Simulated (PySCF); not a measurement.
Correlation energy of Po⁺ (polonium, charge +1)

[Xe] 4f14 5d10 6s2 6p2 6d1, one real determinant (an excited configuration). Calculation: PySCF 2.14, in aug-cc-pwCVTZ-DK3; scalar relativity by spin-free X2C-1e. Frozen: [Kr] 4d10 4f14; 23 electrons correlated.

MP2 pair energies summed by pair of shells (mhartree):

```json
{"pair": "5d-5d", "energy": "-284.71", "share (%)": "40.8"}
{"pair": "5p-5d", "energy": "-111.21", "share (%)": "15.9"}
{"pair": "5d-6s", "energy": "-94.61", "share (%)": "13.6"}
{"pair": "5d-6p", "energy": "-51.85", "share (%)": "7.4"}
{"pair": "5p-5p", "energy": "-31.86", "share (%)": "4.6"}
{"pair": "6s-6p", "energy": "-24.88", "share (%)": "3.6"}
{"pair": "5s-5d", "energy": "-20.12", "share (%)": "2.9"}
{"pair": "5s-5p", "energy": "-14.53", "share (%)": "2.1"}
{"pair": "5p-6s", "energy": "-12.62", "share (%)": "1.8"}
{"pair": "6s-6s", "energy": "-11.98", "share (%)": "1.7"}
{"pair": "6s-6d", "energy": "-9.87", "share (%)": "1.4"}
{"pair": "5d-6d", "energy": "-8.53", "share (%)": "1.2"}
{"pair": "6p-6d", "energy": "-6.31", "share (%)": "0.9"}
{"pair": "5p-6p", "energy": "-5.83", "share (%)": "0.8"}
{"pair": "6p-6p", "energy": "-3.90", "share (%)": "0.6"}
{"pair": "5s-5s", "energy": "-2.66", "share (%)": "0.4"}
{"pair": "5s-6s", "energy": "-1.24", "share (%)": "0.2"}
{"pair": "5s-6p", "energy": "-0.62", "share (%)": "0.1"}
{"pair": "5p-6d", "energy": "-0.47", "share (%)": "0.1"}
{"pair": "5s-6d", "energy": "-0.07", "share (%)": "0.0"}
```

Total MP2 correlation energy: -697.86 mhartree.

Same-spin part -248.82 and opposite-spin part -449.04 mhartree; SCS-MP2 scales them by 1/3 and 6/5 to -621.79 mhartree.

The reference is one real determinant that mixes LS terms of this configuration.

Spin-orbit coupling is strong in this species, so the high-spin LS determinant is a model state.
